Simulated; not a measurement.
Reactions of `C[Se]BF`.

Calculated with an electronic-structure code (gas phase, PBE0-D4/def2-TZVP geometries, no zero-point term in ΔE). CCSD(T)/CBS adds triple-zeta CCSD(T) − MP2 to the extrapolated MP2 energy (def2 sets, frozen cores). This one scheme is used for every species. Functionals use def2-TZVPP. def2 core potentials past Kr. For Ge, In, Se outer-core shells are correlated without core-valence functions, which leaves a few kJ/mol of doubt a bond. Scalar relativity is left out up to krypton. Each species was taken in one conformer, which may not be the lowest.

| reaction | MP2/CBS(def2) (kcal/mol) | ωB97X-V (kcal/mol) | r2SCAN-D4 (kcal/mol) | HF/CBS(def2) (kcal/mol) |
| --- | --- | --- | --- | --- |
| `C[Se]BF` + `N=CCN` → `N=CC(N)BF` + `C[SeH]` | 20.2 | 18.3 | 20.0 | 17.5 |
| `C[Se]BF` + `CNC` → `CN(C)BF` + `C[SeH]` | -16.8 | -17.9 | -16.9 | -19.2 |
| `C[Se]BF` + `FC(F)F` → `C[Se]C(F)(F)F` + `BF` | 31.9 | 29.3 | 31.2 | 31.8 |
| `C[Se]BF` + `[F][GeH3]` → `F[BH][GeH2][F]` + `C[SeH]` | 25.1 | 22.2 | 24.1 | 21.9 |
| `C[Se]BF` + `C#C` → `C#C[Se]BF` + CH₄ | -2.9 | -2.3 | -3.6 | -1.5 |
| `C[Se]BF` + H₂ → `C[SeH]` + `BF` | 16.0 | 12.8 | 16.4 | 5.6 |
| `C[Se]BF` + `[InH3]` → `C[Se][InH2]` + `BF` | -12.4 | -8.7 | -8.1 | -12.5 |
| `C[Se]BF` + H₂ → `B[Se]C` + H–F | 23.7 | 25.1 | 26.6 | 24.2 |
| `C[Se]BF` + HCl → `C[Se]BCl` + H–F | 7.0 | 11.0 | 10.5 | 14.5 |
| `C[Se]BF` + SiH₄ → `C[Se]B[SiH3]` + H–F | 29.7 | 32.7 | 31.9 | 38.9 |

(1) Give the CCSD(T)/CBS values in the same order. (An estimate is asked.)

Largest T1 diagnostic: 0.014, for `[InH3]`.

Results:

(1) Computed: 19.4, -17.2, 31.2, 23.2, -1.7, 14.3, -11.1, 23.1, 8.8, 29.5 kcal/mol.

Wall times of runs on species here (2 to 12 atoms): PBE0-D4/def2-TZVPP single point (23 runs), 0.05 to 14 s each; wB97X-V/def2-TZVPP single point (23 runs), 0.15 to 29 s each; PBE0-D4/def2-TZVP relaxation (23 runs), 0.15 s to 6.5 min each; PBE0-D4/def2-TZVP vibrational analysis (22 runs), 0.15 s to 7.5 min each. They ran on 2 to 4 threads of various AMD EPYC, Arm Neoverse and Intel Xeon processors (where recorded). Some hosts were shared, and the program was a development build.
